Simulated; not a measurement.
Reaction (cleavage of the B–Si bond): `CNB[SiH2]C` + H–F → `CNBF` + `C[SiH3]`

Gas-phase electronic energies from the program, PBE0-D4/def2-TZVP geometries. CCSD(T)/CBS is the MP2 limit (def2-TZVPP, def2-QZVPP) plus CCSD(T) − MP2 in def2-TZVPP, frozen cores. This one scheme is used for every species. Functionals use def2-TZVPP. HSE06 is defined as in plane-wave codes. Each species was taken in one conformer, which may not be the lowest.

```
         level  ΔE (kJ/mol)
       BLYP-D4       -152.2
           PBE       -145.0
         HSE06       -149.1
CCSD/CBS(def2)       -150.3
```

**Question.** What does CCSD(T)/CBS give? (Best estimate.)

**Answer.** The program gave: -145.2 kJ/mol. The listed levels differ from it by -7.0, 0.2, -3.9, -5.1 kJ/mol.

Largest T1 diagnostic among the species: 0.013.

From PBE to PBE0 (25 % exact exchange), in def2-TZVPP and without D4, ΔE moves by −4.3 kJ/mol. Leaving LDA and LC-ωPBE aside and taking each functional with its dispersion term where it has one, the values, not all of them listed here, spread over 30.9 kJ/mol, from BHLYP-D4 to revPBE-D4.

CCSD(T)/CBS has its own doubt, a few kJ/mol and more with outer-core shells, so smaller differences from it don't rank the levels.

Wall-clock times of runs on species here (2 to 15 atoms): revPBE-D4/def2-TZVPP single point (4 runs), 0.15 to 2 s each; PBE0-D4/def2-TZVP vibrational analysis (4 runs), 1.2 s to 2.9 min each. They ran on 2 to 4 threads of various AMD EPYC, Arm Neoverse and Intel Xeon processors (where recorded). Some hosts were shared, so the times are rough. The program was a development build.
